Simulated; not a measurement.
Question: Charge is removed step by step from the 4p (averaged over the sub-levels emptied) level of Au30+, starting from [Kr] 4d10 4f3. Level of theory: Dirac Kohn-Sham, PBEsol, spin-unpolarised, spherical densities, finite nucleus; open shells are shared between the two j in proportion to 2j + 1; Fermi nuclear charge, rms radius 5.4371 fm (a radial shooting solver on a logarithmic mesh with Libxc functionals). At the starting occupation the eigenvalue is -1525.6 eV. Estimate the energy to remove one whole electron from this level, the eigenvalue at the end, and how far E(n) bends from a straight line.

Answer: Delta-SCF 1552.9 eV; final eigenvalue -1580.3 eV; the deviation from the straight line is -6.836 eV at 0.5 electron removed, the largest on the grid computed. Slater's transition state (half an electron removed) gives 1552.9 eV. Integrating minus the eigenvalue over the occupation (Janak's theorem) gives 1552.9 eV. The mean slope of the eigenvalue, de/dn, is 54.7 eV per electron.

Timing: 11 timed runs behind this took 0.1 to 0.11 s of wall time each (median 0.11 s), on one thread (processor not recorded).
